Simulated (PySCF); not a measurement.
**Removing the step error of a finite difference**

System: C₄H₁₁S (SMILES CC(C)(C)[SH2+]), charge +1, singlet, geometry from GFN2-xTB, atoms displaced at random by about 0.03 Å a coordinate. Level: HF/STO-3G, gradient (PySCF). Sums are taken with unrounded values, so a last digit can differ.

Central differences of the energy along y of atom 10 gave a gradient component of 0.008146 Eh/bohr at step 0.05 and 0.007609 Eh/bohr at step 0.2 (atomic units).

Extrapolate to zero step.

The leading error of a symmetric difference goes as h², so A(h) = A0 + c h². Then c = (0.007609 - (0.008146))/(0.2² - 0.05²) = -0.0143 (atomic units) and A0 = 0.008146 - c × 0.05² = 0.008181 Eh/bohr. The analytic value from the same program and level is 0.008182 Eh/bohr: the smaller step missed it by -0.000037, the extrapolation by -0.000001.
